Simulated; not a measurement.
# Molecular dynamics of CH$_{5}$FGe

Input file:

```yaml
crystal:
  periodic: [false, false, false]
  atoms:
    - { symbol: Ge, position_ang: [0.09768, -0.131481, -0.367762] }
    - { symbol: F, position_ang: [1.253573, 0.323868, 1.303371] }
    - { symbol: H, position_ang: [1.65716, -0.159392, 0.204665] }
    - { symbol: C, position_ang: [-0.895263, 1.544173, -0.686596] }
    - { symbol: H, position_ang: [-1.71693, 1.359349, -1.4085] }
    - { symbol: H, position_ang: [-1.347036, 1.874832, 0.271282] }
    - { symbol: H, position_ang: [-0.234514, 2.339099, -1.079194] }
    - { symbol: H, position_ang: [-0.985273, -1.110049, 0.228834] }
basis:
  gaussian: { orbitals: def2-SVP }
hamiltonian:
  xc: pbe
  dispersion: d4
md:
  timestep: 0.5
  n_steps: 200
  ensemble: nve
  temperature: 100.0
  initial_velocities: maxwell_boltzmann
  seed: 2223
```

Command:

```bash
$ dft run input.yaml --threads 2 --pin off --max-ram 3072MiB --backend cpu --events-out ev --progress --plain --runs-dir out
```

It starts at the highest image of a converged band. Of that band: Neighbouring images differ by up to 1.8 eV, so the band resolves the path poorly. A vibrational analysis at the climbing image gives one clearly imaginary mode, 1027i cm⁻¹: a first-order saddle point.

Output, in part (step lines, the closing report, with atoms numbered from 0):

```
md step     0: t =     0.00 fs  T =   100.0 K  F+E_penalty+E_count = -60329.34905875 eV  E_kin = 0.077556 eV  conserved = -60329.27150275 eV  (25 SCF iters)
md step     1: t =     0.50 fs  T =    98.4 K  F+E_penalty+E_count = -60329.34780319 eV  E_kin = 0.076312 eV  conserved = -60329.27149074 eV  (30 SCF iters)
md step     2: t =     1.00 fs  T =    93.8 K  F+E_penalty+E_count = -60329.34419539 eV  E_kin = 0.072744 eV  conserved = -60329.27145179 eV  (30 SCF iters)
md step     3: t =     1.50 fs  T =    87.0 K  F+E_penalty+E_count = -60329.33885695 eV  E_kin = 0.067462 eV  conserved = -60329.27139507 eV  (30 SCF iters)
md step     4: t =     2.00 fs  T =    79.1 K  F+E_penalty+E_count = -60329.33268624 eV  E_kin = 0.061352 eV  conserved = -60329.27133393 eV  (30 SCF iters)
md step     5: t =     2.50 fs  T =    71.4 K  F+E_penalty+E_count = -60329.32665072 eV  E_kin = 0.055369 eV  conserved = -60329.27128155 eV  (30 SCF iters)
md step     6: t =     3.00 fs  T =    64.9 K  F+E_penalty+E_count = -60329.32157481 eV  E_kin = 0.050326 eV  conserved = -60329.27124871 eV  (30 SCF iters)
md step     7: t =     3.50 fs  T =    60.3 K  F+E_penalty+E_count = -60329.31797279 eV  E_kin = 0.046732 eV  conserved = -60329.27124101 eV  (30 SCF iters)
[... lines left out ...]
Total energy: -60331.11971668 eV, -2217.1277556863 hartree
Atom 0 at     0.137336    -0.131177    -0.315901 Å, force     1.457198     1.408351    -0.077446 eV/Å
Atom 1 at     1.124167     0.353323     1.231952 Å, force    -1.251623    -1.084689    -1.977987 eV/Å
Atom 2 at     1.165413    -0.595460    -1.593810 Å, force    -0.813867     0.471141     1.502134 eV/Å
Atom 3 at    -0.878714     1.540723    -0.698763 Å, force    -0.067119    -0.165267    -0.580338 eV/Å
Atom 4 at    -1.762886     1.222674    -1.324707 Å, force     0.597897     0.302447     0.012258 eV/Å
Atom 5 at    -1.327197     1.922035     0.224446 Å, force    -0.046856    -0.002539     0.593341 eV/Å
Atom 6 at    -0.322839     2.409743    -1.145921 Å, force    -0.173850    -0.667340    -0.014673 eV/Å
Atom 7 at    -0.994627    -1.191083    -0.188643 Å, force     0.298220    -0.262104     0.542711 eV/Å
Dipole moment:    -0.329241    -0.027084    -0.347451 e Å
```

The steps, from the saved trajectory:

```
time (fs)  T (K)  potential energy less start (eV)  conserved less start (meV/atom)
        0    100                             0.000                             0.00
        3     65                             0.027                             0.03
        6     58                             0.033                             0.02
        9     48                             0.040                             0.02
       12     29                             0.055                             0.03
       15     35                             0.051                             0.02
       18     44                             0.044                             0.02
       21     60                             0.031                             0.03
       24    130                            -0.023                             0.03
       27    247                            -0.114                             0.04
       30    510                            -0.317                             0.08
       33   1088                            -0.766                             0.03
       36   1814                            -1.330                            -0.07
       39   2310                            -1.715                            -0.14
       42   2368                            -1.759                            -0.10
       45   2163                            -1.601                            -0.06
       48   1868                            -1.372                            -0.11
       51   1302                            -0.933                            -0.10
       54    598                            -0.385                             0.06
       57    562                            -0.358                             0.06
       60   1179                            -0.837                            -0.11
       63   1668                            -1.217                            -0.09
       66   1989                            -1.466                            -0.08
       69   2247                            -1.666                            -0.07
       72   2379                            -1.768                            -0.15
       75   2001                            -1.475                            -0.05
       78   1405                            -1.012                            -0.02
       81    834                            -0.569                             0.00
       84    405                            -0.236                             0.05
       87    380                            -0.216                             0.05
       90    763                            -0.514                             0.00
       93   1294                            -0.926                            -0.05
       96   1774                            -1.299                            -0.03
       99   2248                            -1.667                            -0.07
```

All steps were run. The conserved energy stayed within 0.16 meV per atom of its start (net change -0.085 meV per atom), so the integration is sound. The kinetic energy rose, since the run started high on the potential surface and went downhill. A run of 0.1 ps of so small a system gives no equilibrium averages. The orbitals stay closed-shell, which can raise the energy where a bond breaks towards radicals; this wasn't checked here.

Between its relaxed ends the band would form F2–H3 and break Ge1–F2, Ge1–H3. These pairs go: F2–H3 1.27 → 2.98 Å, Ge1–F2 2.08 → 1.90 Å, Ge1–H3 1.66 → 1.70 Å. In the last frame they stand as before the step (other bonds may differ from the relaxed reactants and products). It ends as one piece, CH5FGe. Pairs count as bonded within 1.25 times the sum of covalent radii (0.12 Å more for H–H).

Last frame:

```xyz
8
Properties=species:S:1:pos:R:3
Ge 0.137 -0.131 -0.316
F 1.124 0.353 1.232
H 1.165 -0.596 -1.594
C -0.879 1.541 -0.699
H -1.763 1.223 -1.325
H -1.327 1.922 0.224
H -0.323 2.410 -1.146
H -0.995 -1.191 -0.189
```

The run took 3.2 min on 2 threads of Arm Neoverse V2, on a shared host, peak memory 0.12 GiB.
